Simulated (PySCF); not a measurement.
## Calculated properties of `C#C[SiH2]P`

Species: C₂H₅PSi.
Geometry (PBE0-D3(BJ)/def2-SVP, Å), atoms numbered from 1 in this order:
```xyz
9
C2H5PSi angstrom
C      2.3291   -0.4112    0.0604
C      1.2475    0.1433   -0.0088
Si    -0.4074    0.9248   -0.1195
P     -2.0910   -0.5837    0.0126
H      3.2868   -0.8972    0.1223
H     -0.5239    1.6382   -1.4244
H     -0.5645    1.9006    0.9978
H     -1.4704   -1.4730   -0.9181
H     -1.5229   -1.2332    1.1521
```

Structural features include: alkyne, Si–H bond and C–Si bond.

PBE0-D3(BJ)/def2-SVP geometry optimisation, gas phase (PySCF):

| Quantity | Value |
| --- | --- |
| Point group | Cs |
| Rotational constants A, B, C | 9.895, 2.162, 1.841 GHz |

From CAM-B3LYP/def2-SVPD ground state, ΔSCF and vertical TDDFT (core frozen in the response) (PySCF):

| Property | Result |
| --- | --- |
| Dipole moment | 1.04 D |
| HOMO energy | -8.77 eV |
| LUMO energy | 0.60 eV |
| HOMO–LUMO gap | 9.37 eV |
| Lowest singlet excitation | 5.86 eV (212 nm, f = 0.000) |
| Strongest line among the 10 lowest singlet transitions | S6 at 6.90 eV (180 nm, f = 0.257) |
| Lowest triplet excitation (Tamm–Dancoff) | 4.80 eV |
| Static isotropic polarisability | 78.0 au |
| Vertical ionisation energy | 9.61 eV |
| Electronic spatial extent ⟨r²⟩ about the centre of nuclear charge | 640 bohr² |

PBE0/pcSseg-1 ground state and GIAO shieldings, non-relativistic (PySCF):

| Item | Value |
| --- | --- |
| Lowest Hirshfeld atomic charge | -0.16 e on C2 |
| Highest Hirshfeld atomic charge | +0.30 e on Si3 |
| 13C chemical shifts (computed TMS as zero) by class | 107.5 (C1), 85.6 (C2) ppm |
| 1H chemical shifts (computed TMS as zero) by class | 4.47 (H6/H7), 2.57 (H5), 1.91 (H8/H9) ppm |
| Isotropic shieldings of nuclei other than C and H, by class | 423 (Si3), 582 (P4) ppm |
| Mayer bond orders between heavy atoms | C1–C2 2.55, C2–Si3 0.92, Si3–P4 0.98 |

Monoisotopic mass (most abundant isotopes): 87.9898 u.

The rotational constants make it an asymmetric top with κ = (2B − A − C)/(A − C) = -0.92, nearer the prolate limit (−1). No computed singlet falls in the visible range (750 to 380 nm, 1.65 to 3.26 eV); S1 lies 2.60 eV above its blue end. The vertical singlet–triplet gap S1 − T1 is 1.06 eV (TDDFT singlet less Tamm–Dancoff triplet). The largest Löwdin shares of the HOMO are 0.54 on P4, 0.13 on C2, 0.12 on C1 and 0.09 on Si3. In atomic units the dipole is 0.41 e·bohr (1 au = 2.5417 D). The polarisability is 11.56 Å³ as a volume (1 au = 0.148185 Å³), or 1.70 au for each of the 46 electrons. With B = h/(8π²I), that is 505.379 GHz u Å² over I, the principal moments of inertia are 51.1, 233.8 and 274.5 u Å² (most abundant isotopes).

One conformer stands for the species.

Wall-clock times with 9 atoms in the input: PBE0/pcSseg-1 NMR shielding, 7.3 s; PBE0-D3(BJ)/def2-SVP geometry optimisation, 19 s; TDDFT CAM-B3LYP/def2-SVPD, 25 s. They ran on one thread (processor not recorded). Each time covers all that its run computed.
